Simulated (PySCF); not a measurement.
**Ds⁸⁹⁺ (darmstadtium, charge +89) across methods**

[Ar] 3d3, high-spin 4F determinant. All numbers are calculated (PySCF 2.14, the non-relativistic Hamiltonian (point nucleus), in an uncontracted even-tempered set (16 s from 36 bohr⁻², ratio 2.5; 10 p from 46 bohr⁻², ratio 2.5; 7 d from 46 bohr⁻², ratio 2.5; 4 f from 170 bohr⁻², ratio 2.7; 3 g from 250 bohr⁻², ratio 2.7)).

```
method   E (hartree)  mean ε 3p α (eV)  mean ε 3p β (eV)  mean ε 3d α (eV)  Σ⟨r²⟩ (bohr²)   ⟨S²⟩
  PW91     -29141.90          -13595.2          -13569.2          -13167.6         0.2143  3.750
   PBE     -29140.47          -13594.4          -13568.3          -13166.5         0.2143  3.750
   UHF  -29140.39739          -13713.7          -13656.7          -13280.0         0.2143  3.750
  PBE0     -29140.73          -13624.7          -13591.0          -13195.3         0.2143  3.750
   M06     -29140.76          -13627.4          -13594.3          -13198.0         0.2143  3.750
   LDA     -29127.29          -13591.4          -13564.9          -13162.6         0.2144  3.750
```

Estimate the same row for r2SCAN.

E (hartree) = -29141.50; mean ε 3p α (eV) = -13607.6; mean ε 3p β (eV) = -13576.4; mean ε 3d α (eV) = -13179.2; Σ⟨r²⟩ (bohr²) = 0.2143; ⟨S²⟩ = 3.750.

A non-relativistic calculation at this Z misses sizeable relativistic shifts. Spin-orbit coupling is strong in this species (close to jj coupling), so the high-spin LS determinant is a model state, not a physical level.
